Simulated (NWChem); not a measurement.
BH5S; SMILES of its parts B.S

```xyz
7

B     -0.0002    -1.4593     0.0077
H      1.0143    -1.6735     0.6209
H     -1.0188    -1.6731     0.6143
H      0.0035    -1.7377    -1.1607
S      0.0000     0.6126     0.0598
H      0.9840     0.9580    -0.7993
H     -0.9783     0.9583    -0.8057
```
Atoms are numbered in this order, from 1.

Coordinates come from a B3LYP/6-31G* (spherical d) optimisation.

Q: Give the principal values of the shielding tensors (ppm) of B1, S5 from LDA (Slater exchange, VWN5)/pcSseg-1, GIAO (NWChem), with their diamagnetic and paramagnetic parts as GIAO splits them.

A: 
| atom | σ11 | σ22 | σ33 | isotropic | diamagnetic | paramagnetic |
|---|---|---|---|---|---|---|
| B1 | 99.4 | 104.4 | 149.2 | 117.6 | 194.3 | -76.6 |
| S5 | 437.4 | 620.5 | 748.2 | 602.1 | 1056.3 | -454.2 |
